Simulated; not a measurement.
Born–Oppenheimer molecular dynamics of CH2AsN (5 atoms, charge 0, multiplicity 1). It starts at the highest image of a converged band. Of that band: Neighbouring images differ by up to 1.3 eV, so the band resolves the path poorly. A vibrational analysis at the climbing image gives one clearly imaginary mode, 1477i cm⁻¹: a first-order saddle point.

Theory: UKS B3LYP-D4/def2-SVP.

```json
{
 "ensemble": "NVE (velocity Verlet)",
 "time step": "0.5 fs",
 "steps asked": "200",
 "starting velocities drawn for": "100 K",
 "seed": "12563"
}
```

Frames 5 fs apart, positions in Å, forces in eV/Å.

Velocities at 5.0 fs (Å/ps):

```
C 0.01 1.28 -0.38
N 0.36 1.08 -1.11
As -0.04 -0.41 0.42
H -1.86 0.29 -6.89
H -0.18 0.15 -4.09
```

```xyz
5
Properties=species:S:1:pos:R:3:forces:R:3 time_fs=5.0 energy_less_start_eV=0.031 T=20
C 0.223 -1.031 -0.188 1.37 -0.75 -0.23
N -0.808 -0.530 0.316 -1.30 0.51 0.95
As -0.154 0.780 -1.120 0.17 0.45 -0.18
H 0.114 -0.895 1.096 -0.08 -0.02 -0.44
H 0.694 1.637 -0.142 -0.16 -0.19 -0.11
5
Properties=species:S:1:pos:R:3:forces:R:3 time_fs=10.0 energy_less_start_eV=0.010 T=75
C 0.235 -1.032 -0.193 0.22 -0.15 -0.29
N -0.817 -0.520 0.317 -0.43 0.13 0.05
As -0.154 0.779 -1.119 -0.10 0.04 -0.38
H 0.106 -0.900 1.044 0.21 -0.10 0.43
H 0.683 1.624 -0.165 0.10 0.08 0.19
5
Properties=species:S:1:pos:R:3:forces:R:3 time_fs=15.0 energy_less_start_eV=0.018 T=53
C 0.251 -1.035 -0.202 -1.33 0.71 0.94
N -0.832 -0.509 0.319 1.07 -0.48 -0.70
As -0.155 0.777 -1.118 0.03 -0.13 -0.05
H 0.140 -0.926 1.053 0.24 -0.15 -0.26
H 0.687 1.623 -0.153 -0.01 0.05 0.06
5
Properties=species:S:1:pos:R:3:forces:R:3 time_fs=20.0 energy_less_start_eV=-0.149 T=486
C 0.243 -1.025 -0.192 -1.26 0.90 1.64
N -0.832 -0.504 0.310 0.01 0.10 -1.12
As -0.155 0.776 -1.118 0.33 -0.13 0.07
H 0.250 -1.000 1.016 1.19 -0.80 -0.46
H 0.685 1.631 -0.127 -0.27 -0.07 -0.13
5
Properties=species:S:1:pos:R:3:forces:R:3 time_fs=25.0 energy_less_start_eV=-1.493 T=3946
C 0.212 -0.996 -0.151 0.68 1.00 2.10
N -0.835 -0.497 0.282 -2.15 0.94 -0.36
As -0.154 0.774 -1.117 0.37 -0.89 -0.43
H 0.648 -1.276 0.865 1.24 -1.24 -1.51
H 0.627 1.633 -0.117 -0.14 0.19 0.20
5
Properties=species:S:1:pos:R:3:forces:R:3 time_fs=30.0 energy_less_start_eV=-1.949 T=5122
C 0.203 -0.954 -0.072 4.23 -0.80 0.26
N -0.871 -0.477 0.251 -1.41 -0.77 1.33
As -0.152 0.769 -1.118 0.64 -0.49 -0.28
H 1.194 -1.736 0.365 -3.43 2.01 -1.30
H 0.535 1.670 -0.073 -0.04 0.06 -0.01
5
Properties=species:S:1:pos:R:3:forces:R:3 time_fs=35.0 energy_less_start_eV=-1.776 T=4675
C 0.260 -0.921 0.012 -1.17 0.43 -2.99
N -0.924 -0.471 0.239 2.84 -2.45 0.52
As -0.147 0.762 -1.119 0.69 0.23 0.63
H 1.046 -1.788 -0.389 -2.30 1.90 2.20
H 0.431 1.720 -0.034 -0.06 -0.11 -0.36
5
Properties=species:S:1:pos:R:3:forces:R:3 time_fs=40.0 energy_less_start_eV=-0.854 T=2303
C 0.294 -0.873 0.048 -4.26 1.84 -2.04
N -0.936 -0.502 0.237 2.62 -0.99 0.66
As -0.141 0.757 -1.119 0.11 0.99 0.41
H 0.455 -1.542 -0.782 1.43 -2.02 0.96
H 0.317 1.756 -0.064 0.10 0.18 0.02
5
Properties=species:S:1:pos:R:3:forces:R:3 time_fs=45.0 energy_less_start_eV=-0.521 T=1444
C 0.257 -0.801 0.032 1.13 -2.48 -4.14
N -0.912 -0.550 0.247 -3.10 1.14 1.72
As -0.135 0.754 -1.118 -0.04 1.85 -0.18
H 0.147 -1.627 -0.814 1.86 -0.53 2.43
H 0.223 1.825 -0.096 0.14 0.02 0.16
5
Properties=species:S:1:pos:R:3:forces:R:3 time_fs=50.0 energy_less_start_eV=-1.664 T=4385
C 0.232 -0.772 -0.058 0.09 -3.39 -0.92
N -0.930 -0.580 0.285 -1.83 1.90 0.56
As -0.128 0.758 -1.117 -0.66 1.48 -0.26
H 0.280 -1.870 -0.343 2.05 0.47 0.64
H 0.168 1.891 -0.096 0.35 -0.46 -0.02
5
Properties=species:S:1:pos:R:3:forces:R:3 time_fs=55.0 energy_less_start_eV=-1.809 T=4761
C 0.210 -0.815 -0.160 -1.82 -4.01 4.53
N -0.975 -0.580 0.328 3.53 0.34 -2.70
As -0.124 0.765 -1.117 -1.10 0.52 -0.46
H 0.816 -1.908 0.261 -1.06 3.33 -1.61
H 0.192 1.864 -0.091 0.45 -0.18 0.24
5
Properties=species:S:1:pos:R:3:forces:R:3 time_fs=60.0 energy_less_start_eV=-1.820 T=4788
C 0.158 -0.927 -0.182 0.87 1.40 4.57
N -0.968 -0.573 0.331 2.53 -0.60 -2.32
As -0.123 0.775 -1.118 -1.08 -0.42 -0.20
H 1.138 -1.284 0.521 -2.55 -0.15 -2.18
H 0.317 1.786 -0.037 0.24 -0.23 0.12
```

Of the whole run (100 fs, mean temperature of the second half 3140 K): The conserved energy stayed within 0.78 meV per atom of its start (net change -0.24 meV per atom), so the integration is sound. The system heated up, since it started high on the potential surface and ran downhill. A run of 0.1 ps of so small a system gives no equilibrium averages.

The run took 6.2 min on 2 threads of Arm Neoverse V2, with other jobs on the host, peak memory 0.25 GiB.
